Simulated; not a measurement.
Reactions of C2H5ClOSi (`C=C[SiH](O)Cl`).

Computed with an electronic-structure code on PBE0-D4/def2-TZVP structures; ΔE is electronic, products minus reactants. CBS: MP2 limit from def2 TZ/QZ plus the TZ coupled-cluster correction, frozen cores. This one scheme is used for every species. DFT in def2-TZVPP. B3LYP here is the variant with VWN-RPA as its local correlation; programs differ in this. def2 core potentials past Kr. For Ge, Y outer-core shells are correlated without core-valence functions, which leaves a few kJ/mol of doubt a bond. Scalar relativity is left out up to krypton. Each species was taken in one conformer, which may not be the lowest.

| reaction | HF/CBS(def2) (kcal/mol) | ωB97X-V (kcal/mol) | B3LYP-D4 (kcal/mol) | CCSD(T)/CBS(def2) (kcal/mol) |
| --- | --- | --- | --- | --- |
| `C=C[SiH](O)Cl` + `[OH][GeH3]` → `C=C[SiH](O)[GeH2][OH]` + HCl | 31.1 | 24.4 | 23.2 | 23.7 |
| `C=C[SiH](O)Cl` + `O[C@@H](F)[Si@H](O)F` → `C=C[Si@@H](O)[Si@@H](O)F` + `OC(F)Cl` | 38.6 | 35.4 | 35.0 | 36.9 |
| `C=C[SiH](O)Cl` + `O[SiH](O)C[SiH](O)Cl` → `C=C[SiH](O)[SiH](O)O` + `O[SiH](Cl)CCl` | 59.5 | 57.8 | 57.2 | 59.0 |
| `C=C[SiH](O)Cl` → `O/C(Cl)=C/[SiH3]` | 79.8 | 71.3 | 71.7 | 75.0 |
| `C=C[SiH](O)Cl` + `[OH][GeH2][GeH3]` → `O[SiH](Cl)[GeH3]` + `C=[CH][GeH2][OH]` | 9.5 | 7.9 | 8.7 | 7.7 |
| `C=C[SiH](O)Cl` + `[NH2][Y]([F])[F]` → `C=C[SiH](N)Cl` + `[OH][Y]([F])[F]` | -8.2 | -9.2 | -8.6 | -9.0 |

Largest T1 diagnostic: 0.015, for `[OH][Y]([F])[F]`.

Wall times of runs on species here (2 to 15 atoms): PBE0-D4/def2-TZVPP single point (17 runs), 0.2 to 9.5 s each on 2 to 4 threads, plus one NVIDIA H100 GPU for 4 of the runs; PBE0-D4/def2-TZVP vibrational analysis (9 runs), 1.5 s to 2.9 min each on 2 to 4 threads. They ran on various AMD EPYC, Arm Neoverse and Intel Xeon processors (where recorded). Some hosts and some GPUs were shared with other jobs. The program was a development build.
